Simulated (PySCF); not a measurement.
Two species compared at the same levels of theory.

First species: CH7FSi2.
SMILES with atom numbers: `[F:1][SiH2:2][CH2:3][SiH3:4]` (hydrogens: H5, H6 on Si2; H7, H8 on C3; H9, H10, H11 on Si4)

Second species: C₆HF₅.
SMILES with atom numbers: `[F:1][c:2]1[cH:3][c:4]([F:5])[c:6]([F:7])[c:8]([F:9])[c:10]1[F:11]` (hydrogens: H12 on C3)

Cartesian coordinates in Å at the PBE0-D3(BJ)/def2-SVP level; atoms count from 1:
```xyz
12
C6HF5 angstrom
F     -1.0383    2.3855   -0.7736
C     -0.5491    1.2172   -0.3913
C     -1.3727    0.2749    0.2103
C     -0.8334   -0.9429    0.6034
F     -1.5962   -1.8584    1.1788
C      0.5166   -1.2275    0.4033
F      1.0274   -2.3868    0.7765
C      1.3309   -0.2698   -0.2015
F      2.6103   -0.5233   -0.3947
C      0.8038    0.9573   -0.6030
F      1.5857    1.8546   -1.1756
H     -2.4296    0.4881    0.3713
```

Levels: CAM-B3LYP/def2-SVPD for dipole moment, HOMO energy, LUMO energy, HOMO–LUMO gap, static isotropic polarisability and electronic spatial extent ⟨r²⟩ about the centre of nuclear charge; TDDFT CAM-B3LYP/def2-SVPD for lowest singlet excitation; TDA CAM-B3LYP/def2-SVPD for lowest triplet excitation (Tamm–Dancoff); PBE0-D3(BJ)/def2-SVP for rotational constant A and rotational constant C. Geometries: PBE0-D3(BJ)/def2-SVP. All species are isolated and taken at one optimised geometry, non-relativistic unless stated. Electronic properties by PySCF.

Dipoles, sizes and rotational constants follow the conformer. The torsions of the flexible species, by atom-mapped SMILES:
- `[F:1][SiH2:2][CH2:3][SiH3:4]`: F1–Si2–C3–Si4 -57°

```
                                                         property   column X    column Y
                                                    dipole moment     2.02 D      1.47 D
                                                      HOMO energy  -10.30 eV    -9.05 eV
                                                      LUMO energy    0.95 eV    -0.13 eV
                                                    HOMO–LUMO gap   11.25 eV     8.92 eV
                                        lowest singlet excitation    7.94 eV     5.37 eV
                         lowest triplet excitation (Tamm–Dancoff)    7.52 eV     4.04 eV
                                  static isotropic polarisability    66.4 au     69.7 au
electronic spatial extent ⟨r²⟩ about the centre of nuclear charge  654 bohr²  1569 bohr²
                                            rotational constant A  8.237 GHz   1.486 GHz
                                            rotational constant C  1.926 GHz   0.609 GHz
```

Which column belongs to which species?

Column X is the first species and column Y the second. The first has 11 atoms and 50 electrons, the second 12 and 82.

How does each property change from the first species to the second?

dipole moment -0.55 D; HOMO energy +1.25 eV; LUMO energy -1.08 eV; HOMO–LUMO gap -2.33 eV; lowest singlet excitation -2.57 eV; lowest triplet excitation (Tamm–Dancoff) -3.48 eV; static isotropic polarisability +3.3 au; electronic spatial extent ⟨r²⟩ about the centre of nuclear charge +915 bohr²; rotational constant A -6.751 GHz; rotational constant C -1.317 GHz.

On the first: The polarisability is 9.84 Å³ as a volume (1 au = 0.148185 Å³), or 1.33 au for each of the 50 electrons. The principal polarisabilities are 59.3, 62.2 and 77.6 au; their mean is the isotropic value.

On the second: S1 lies 3.55 eV below the HOMO–LUMO gap; its leading configuration is HOMO→LUMO, weight 0.67. The vertical singlet–triplet gap S1 − T1 is 1.33 eV (TDDFT singlet less Tamm–Dancoff triplet; S1: HOMO→LUMO, weight 0.67; T1: HOMO→LUMO+1, weight 0.49, beside HOMO−1→LUMO, weight 0.46).

Wall times with 11 to 12 atoms in the input: PBE0-D3(BJ)/def2-SVP geometry optimisation (2 runs), 17 to 53 s each; TDDFT CAM-B3LYP/def2-SVPD (2 runs), 31 s to 1.8 min each. They ran on 1 to 2 threads of AMD EPYC 7R13 or Arm Neoverse V1. The times give a sense of scale, and aren't a controlled comparison. The hosts were shared with other jobs, which can slow a run.
